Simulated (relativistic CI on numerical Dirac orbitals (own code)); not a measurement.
## Level scheme of Fr50+

Computed by Dirac-Coulomb-Breit CI, KLI orbitals optimised for each configuration, model QED (radiative potential, 1s self-energy scaled to tabulated hydrogen-like ionisation energies), unscaled Slater integrals (own radial code, finite nucleus).

CI space (outside the closed core [Ar] 3d10): 4s²4p⁶4d, 4s²4p⁶4f, 4s²4p⁵4d², 4s²4p⁵4d4f, 4s4p⁶4d², 4s4p⁶4d4f, 4s²4p⁶5s, 4s²4p⁶5p, 4s²4p⁶5d, 4p⁶4d²4f, 4s²4p⁵4d5s, 4s²4p⁶5f, 4s4p⁶4f5s, 4s²4p⁵4d5p, 4s²4p⁶5g, 4s²4p⁵4d5d, 4s4p⁶4d5s, 4p⁶4d³, 4p⁵4d⁴, 4p⁵4d³4f, 4p⁶4d4f², 4p⁶4f³, 4p⁵4d²4f², 4p⁵4d4f³, 4p⁶4f²5s, 4s4p⁶4f², 4s4p⁵4f³, 4s4p⁶4f5p, 4s4p⁵4f²5p, 4p⁶4f²5p. Double excitations out of closed p, d and f shells are left out; levels of such configurations are missing from the list, as are those of other unlisted configurations, and high levels can miss mixing partners. These lack a partner that the ground configuration has and come out too high: 4s²4p⁵4d5s, 4s²4p⁵4d5p, 4s²4p⁵4d5d, 4s²4p⁶5d, 4s²4p⁶5f.

The lowest level is 4s²4p⁶4d ²D3/2, with 100 % of that term; Hund's rules for 4s²4p⁶4d give ²D with J = 3/2, in agreement.

```csv
No.,Configuration,Term,J,E (eV),%,Next component (%),Lifetime (s)
1,4s²4p⁶4d,²D,3/2,0.000,100,,
2,4s²4p⁶4d,²D,5/2,45.470,100,,1.89e-06
3,4p⁵4d²(3F),⁴D°,3/2,200.894,39,25 ⁴F°,2.42e-10
4,4p⁵4d²(3F),⁴D°,1/2,202.387,82,16 ²P°,5.79e-11
5,4p⁵4d²(3F),⁴F°,5/2,205.524,34,24 ²D°,9.20e-11
6,4p⁵4d²(3F),²G°,7/2,207.245,34,30 ⁴G°,4.12e-08
7,4p⁵4d²(1S),²P°,3/2,217.897,31,23 ⁴P°,5.14e-10
8,4p⁵4d²(3F),⁴D°,5/2,242.562,48,22 ⁴P°,2.44e-09
9,4p⁵4d²(3F),⁴G°,9/2,246.387,70,18 ²G°,1.70e-06
10,4p⁵4d²(3F),⁴F°,7/2,247.351,40,36 ⁴D°,7.93e-11
11,4p⁵4d²(3F),⁴D°,3/2,250.087,45,34 ²D°,4.28e-11
12,4p⁵4d²(3P),⁴P°,5/2,250.664,38,35 ²F°,9.92e-11
13,4p⁵4d²(1G),²H°,11/2,252.121,69,31 ⁴G°,9.78e-04
14,4p⁵4d²(3F),²G°,7/2,253.068,45,30 ²F°,5.06e-09
15,4p⁵4d²(3P),²S°,1/2,255.889,33,31 ⁴P°,1.59e-06
16,4p⁵4d²(1G),²F°,7/2,259.097,34,29 ²G°,4.67e-10
17,4p⁵4d²(3P),⁴D°,5/2,259.671,44,40 ²D°,7.73e-11
18,4p⁵4d²(3P),⁴S°,3/2,261.401,35,30 ²D°,2.97e-10
19,4p⁵4d²(1G),²G°,9/2,262.491,62,20 ²H°,2.38e-05
20,4p⁵4d²(1G),²F°,5/2,268.024,53,33 4s²4p⁶4f ²F°,2.61e-12
21,4p⁵4d²(3F),²D°,3/2,277.567,41,28 ⁴F°,7.07e-13
22,4p⁵4d²(3P),²P°,1/2,286.215,73,20 ⁴D°,5.24e-13
23,4p⁵4d²(3F),⁴G°,11/2,291.712,69,31 ²H°,1.13e-06
24,4s²4p⁶4f,²F°,7/2,292.316,35,32 4s²4p⁵4d² ²F°,1.10e-10
25,4p⁵4d²(1D),²D°,5/2,295.364,53,19 ⁴P°,3.79e-10
26,4p⁵4d²(3F),⁴F°,9/2,298.059,48,44 ²G°,9.01e-07
27,4p⁵4d²(1D),²P°,1/2,303.290,58,28 ²S°,1.98e-11
28,4p⁵4d²(1D),²F°,7/2,306.398,39,29 ⁴D°,1.47e-10
29,4s²4p⁶4f,²F°,5/2,310.304,62,26 4s²4p⁵4d² ²F°,3.58e-13
30,4p⁵4d²(1S),²P°,3/2,315.811,58,23 ²D°,2.27e-09
31,4s²4p⁶4f,²F°,7/2,325.140,39,22 4s²4p⁵4d² ²F°,6.92e-13
32,4p⁵4d²(3P),²P°,3/2,328.127,51,16 ²D°,6.24e-13
33,4p⁵4d²(3F),²D°,5/2,330.464,50,16 ⁴D°,4.70e-13
34,4p⁵4d²(3F),⁴G°,5/2,427.439,47,42 ²F°,5.41e-13
35,4p⁵4d²(1S),²P°,1/2,450.830,55,32 ⁴D°,2.25e-13
36,4p⁵4d²(3F),²D°,3/2,458.002,60,25 ⁴F°,1.09e-13
37,4p⁵4d²(3F),⁴G°,7/2,467.225,48,23 ²G°,1.35e-10
38,4s²4p⁵4d²,²D°,5/2,468.388,27,21 ⁴F°,6.70e-12
39,4p⁵4d²(3P),⁴D°,3/2,470.907,41,26 ²D°,5.08e-12
40,4p⁵4d²(3P),⁴P°,1/2,471.728,46,28 ⁴D°,4.29e-09
41,4p⁵4d²(1G),²H°,9/2,474.693,52,33 ²G°,9.67e-09
42,4s²4p⁵4d4f,⁴G,5/2,480.905,86,10 ²F,2.13e-11
43,4s²4p⁵4d4f,⁴G,7/2,489.867,48,27 ⁴H,1.10e-11
44,4s²4p⁵4d4f,⁴F,3/2,490.640,48,24 ²D,2.60e-12
45,4s²4p⁵4d4f,²I,11/2,490.771,45,34 ⁴I,2.98e-11
46,4s²4p⁵4d4f,⁴D,1/2,493.647,67,29 ²P,1.64e-12
47,4s²4p⁵4d4f,⁴F,5/2,493.925,30,28 ²D,2.57e-12
48,4p⁵4d²(3F),²D°,5/2,495.244,43,21 ⁴D°,1.54e-13
49,4s²4p⁵4d4f,⁴H,9/2,495.338,32,27 ²H,3.44e-11
50,4p⁵4d²(1G),²F°,7/2,496.760,56,20 ²G°,1.74e-13
51,4s²4p⁵4d4f,⁴F,3/2,497.911,52,29 ⁴D,1.13e-12
52,4s²4p⁵4d4f,²F,7/2,498.284,29,26 ⁴G,1.82e-12
53,4p⁵4d²(3P),²P°,3/2,499.106,48,18 ⁴D°,1.69e-13
54,4s²4p⁵4d4f,⁴F,5/2,499.705,42,19 ⁴G,9.59e-13
55,4s²4p⁵4d4f,⁴P,1/2,504.186,53,22 ²S,2.43e-12
56,4s²4p⁵4d4f,⁴D,7/2,504.264,23,23 ⁴F,1.85e-12
57,4s²4p⁵4d4f,⁴G,9/2,505.932,32,25 ⁴H,9.63e-13
58,4s²4p⁵4d4f,²H,11/2,507.771,38,31 ⁴G,2.15e-12
59,4s²4p⁵4d4f,²G,7/2,508.366,37,25 ⁴G,7.40e-13
60,4s²4p⁵4d4f,⁴F,9/2,509.442,26,25 ²G,1.20e-12
61,4s²4p⁵4d4f,⁴I,13/2,509.694,59,31 ²I,4.89e-12
62,4s²4p⁵4d4f,²F,5/2,511.606,32,24 ⁴D,1.82e-12
63,4s²4p⁵4d4f,⁴D,7/2,511.673,35,21 ⁴F,1.73e-12
64,4s²4p⁵4d4f,²H,9/2,513.090,37,26 ²G,3.32e-12
65,4s²4p⁵4d4f,⁴D,3/2,513.395,28,24 ²P,1.11e-12
66,4p⁵4d²(3F),⁴D°,7/2,514.074,33,31 ²F°,5.54e-12
67,4s²4p⁵4d4f,²F,5/2,514.538,26,25 ²D,9.31e-13
68,4s²4p⁵4d4f,⁴G,9/2,516.878,35,29 ²G,2.04e-12
69,4s²4p⁵4d4f,²P,3/2,518.612,25,25 ²D,1.84e-12
70,4p⁵4d²(3F),²G°,9/2,518.634,42,21 ⁴G°,9.23e-09
```

Energies count from the lowest computed level; ° marks odd parity; lifetimes are radiative, by E1, M1, E2, M2, E3 decay to levels of this space only. Percentages are summed over parent terms; the parents shown are those of the largest component, closed shells are left out there.

The mean weight of the leading LS term, summed over parents, in these 70 levels is 47 %, and that of the leading jj configuration (from the same eigenvectors) 91 %, so jj coupling describes them better and the LS labels are nominal.

At this charge energies of transitions that change n are usually good to better than 1 %, and those within a shell (Δn = 0) to a few per cent.

LS names give the leading component of a level, which can be under half, so a name can repeat, a term be missing and a line seem to break the LS rules.

The calculation behind this took 14 s of wall time on one thread of Arm Neoverse V2. The host was shared with other jobs, which can slow a run.
